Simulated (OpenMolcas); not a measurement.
Pa4+ among 8 point charges of -1.5 e arranged as a cube (Oh).

```
Program             : OpenMolcas
Method              : CASSCF
Basis               : ANO-RCC-VTZP [9s8p6d4f2g1h]
Scalar Hamiltonian  : DKH2, point nucleus
Active space        : 1 electron in 7 orbitals (5f)
State averaging     : 2S+1 = 2 odd, 7 roots
Spin-orbit coupling : state interaction with AMFI integrals over the reference wave functions
```

All point charges move together. At R = 2.79 Å the width of the lowest J multiplet is 584 cm-1, and at R = 3.08 Å it is 367 cm-1.

**Question.** A third run gives 764 cm-1. What distance was it run at?

**Answer.** With a power law R^-n the two known points give n = -ln(367 / 584) / ln(3.08 / 2.79) = 4.70. Then R = 2.79 × (584 / 764)^(1/4.70) = 2.635 Å. The run was at 2.63 Å, so the estimate is off by +0.005 Å.

This is an electrostatic model: the charges have no orbitals. No measured value stands beside these numbers.

Cost: 3 timed runs behind this needed 2.9 to 4.6 s of wall time each, on one thread of Intel Xeon 6975P-C (Granite Rapids) or Intel Xeon Platinum 8488C (Sapphire Rapids), where recorded. Some hosts were shared with other jobs.
